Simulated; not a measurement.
Cost and result up the ladder for `CCCCCCCCCCCCCC` (44 atoms). Total charge 0; singlet. Geometry: PBE-D4/def2-SVP.

Cartesian coordinates in Å:
```
C 1.0744 -1.5556 -6.8190
C -0.0665 -1.7426 -5.8185
C 0.2640 -1.2371 -4.4108
C -0.8747 -1.4332 -3.4043
C -0.6044 -0.8659 -2.0044
C 0.5506 -1.5422 -1.2545
C 0.7148 -1.0920 0.2032
C 1.0911 0.3853 0.3760
C 1.4152 0.7953 1.8185
C 0.2432 0.6833 2.7998
C 0.5818 1.1861 4.2068
C -0.5329 0.9908 5.2452
C -1.8670 1.6867 4.9310
C -1.7683 3.2064 4.7823
H 1.9877 -2.0979 -6.4953
H 0.8047 -1.9292 -7.8276
H 1.3490 -0.4846 -6.9220
H -0.9785 -1.2218 -6.1879
H -0.3424 -2.8197 -5.7623
H 1.1830 -1.7508 -4.0501
H 0.5272 -0.1551 -4.4603
H -1.1054 -2.5202 -3.3218
H -1.7965 -0.9624 -3.8127
H -1.5290 -0.9604 -1.3917
H -0.4111 0.2267 -2.0898
H 1.5068 -1.3659 -1.7961
H 0.3910 -2.6436 -1.2763
H 1.4984 -1.7166 0.6879
H -0.2268 -1.3085 0.7555
H 1.9712 0.6055 -0.2689
H 0.2695 1.0315 -0.0060
H 1.7828 1.8456 1.8215
H 2.2653 0.1803 2.1936
H -0.0980 -0.3740 2.8668
H -0.6225 1.2515 2.3905
H 0.8656 2.2611 4.1518
H 1.4953 0.6616 4.5650
H -0.1661 1.3486 6.2332
H -0.7203 -0.0992 5.3698
H -2.3076 1.2519 4.0067
H -2.5878 1.4434 5.7415
H -1.3222 3.6723 5.6866
H -2.7664 3.6647 4.6296
H -1.1381 3.4998 3.9173
```

The program on 2 threads of AMD EPYC 7R13 on a shared host and a share (18 GiB) of an NVIDIA H100 80GB HBM3. Times are rough, and most runs start from the orbitals of an earlier one. PBE0-D4/def2-TZVP serves as the yardstick here, not as an exact answer. Differences are given only for rows in sets of like size (and for xTB, whose basis is part of the method), since another set adds its own error. Binding counts from free atoms at the same level (C triplet, H doublet; other spins of the atoms weren't run), without zero-point energy or a counterpoise term.

Correlated methods freeze 14 core orbitals. The rows differ in basis, and correlated rows in double-zeta sets carry the largest basis error. Single mean-field runs in def2-TZVP are fitted with def2-universal-jkfit.

Correlated methods converge slowly with the basis, most of all in double-zeta sets.

```
                           level  functions  wall time  binding energy per atom (eV)  difference from PBE0-D4/def2-TZVP (eV)
                 PBE-D4/def2-SVP        346      4.9 s                          4.29                                       –
                   MP2/def2-TZVP        614        6 s                          4.07                                   -0.13
               PBE0-D4/def2-TZVP        614      6.5 s                          4.21                                    0.00
            r2SCANh-D4/def2-TZVP        614      6.5 s                          4.17                                   -0.04
  PBE-D4/def2-TZVP (with forces)        614      8.5 s                          4.25                                    0.04
BHLYP-D4/def2-TZVP (with forces)        614        9 s                          4.09                                   -0.12
             r2SCAN-D4/def2-TZVP        614      9.5 s                          4.18                                   -0.03
                PBE0-D4/def2-SVP        346      9.5 s                          4.26                                       –
                B97M-V/def2-TZVP        614       11 s                          4.17                                   -0.03
                CCSD(T)/def2-SVP        346       70 s                          4.04                                       –
```
